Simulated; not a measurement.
`[SiH3]B[SiH2]Cl` + `BOC(N)S` → `BOB[SiH3]` + `NC(S)[SiH2]Cl`  (redistribution)

Computed with an electronic-structure code on PBE0-D4/def2-TZVP structures; ΔE is electronic, products minus reactants. CCSD(T)/CBS is the MP2 limit (def2-TZVPP, def2-QZVPP) plus CCSD(T) − MP2 in def2-TZVPP, frozen cores. DFT in def2-TZVPP. Each species was taken in one conformer, which may not be the lowest.

`[SiH3]B[SiH2]Cl`:

Z-matrix (Å, degrees):
```
Si
B 1 2.010
H 1 1.489 2 111.5
H 1 1.488 2 114.1 3 123.7
H 1 1.493 2 105.9 3 -117.6
Si 2 1.996 1 120.2 3 -134.9
H 2 1.195 1 118.0 3 46.1
Cl 6 2.064 2 115.2 1 -173.5
H 6 1.490 2 108.1 1 66.2
H 6 1.488 2 110.2 1 -51.8
```

`BOC(N)S`:

Cartesian coordinates in Å:
```
B -1.776 0.070 -0.386
O -0.638 0.535 0.155
C 0.600 -0.164 -0.007
N 1.218 -0.499 1.216
S 1.778 0.890 -0.901
H -2.771 0.703 -0.190
H -1.765 -0.944 -1.034
H 0.403 -1.074 -0.580
H 0.690 -1.192 1.729
H 1.369 0.319 1.793
H 0.892 1.357 -1.794
```

`BOB[SiH3]`:

Cartesian coordinates in Å:
```
B 1.429 1.274 -1.339
O 0.956 0.316 -0.485
B -0.346 0.212 -0.076
Si -0.906 -1.263 1.199
H 0.676 2.095 -1.782
H 2.593 1.243 -1.607
H -1.137 1.018 -0.493
H -1.504 -0.651 2.420
H 0.209 -2.158 1.610
H -1.969 -2.086 0.554
```

`NC(S)[SiH2]Cl`:

Cartesian coordinates in Å:
```
N 0.367 1.468 -0.290
C -0.467 0.307 -0.030
S -1.205 0.379 1.616
Si 0.397 -1.380 -0.123
Cl 1.507 -1.381 -1.862
H 1.072 1.565 0.431
H 0.843 1.371 -1.182
H -1.280 0.290 -0.764
H -2.013 1.431 1.389
H 1.338 -1.541 1.012
H -0.558 -2.510 -0.197
```

CCSD(T)/CBS gives -38.9 kcal/mol.

Task: Another level gave -41.0 kcal/mol. Which?
A. ωB97X-V/def2-TZVPP
B. MP2/def2-TZVPP
C. PBE/def2-TZVPP
D. ωB97M-V/def2-TZVPP

Result: B. MP2/def2-TZVPP -41.0, PBE -34.1, ωB97X-V -36.9, ωB97M-V -38.7 kcal/mol.

Largest T1 diagnostic among the species: 0.014.

From PBE to PBE0 (25 % exact exchange), in def2-TZVPP and without D4, ΔE moves by −1.7 kcal/mol.

CCSD(T)/CBS has its own doubt, a few kJ/mol and more with outer-core shells, so smaller differences from it don't rank the levels.

Wall times of runs on species here (10 to 11 atoms): PBE0-D4/def2-TZVPP single point (4 runs), 2.9 to 6.5 s each; wB97X-V/def2-TZVPP single point (4 runs), 7.5 to 16 s each; wB97M-V/def2-TZVPP single point (4 runs), 11 to 19 s each; MP2/def2-QZVPP single point (4 runs), 22 to 55 s each; CCSD(T)/def2-TZVPP single point (4 runs), 78 s to 6.2 min each; PBE0-D4/def2-TZVP vibrational analysis (3 runs), 2.1 to 5.2 min each. They ran on 2 to 4 threads of Arm Neoverse V1 or Intel Xeon at 2.7 GHz. The hosts were shared with other jobs. The program was a development build.
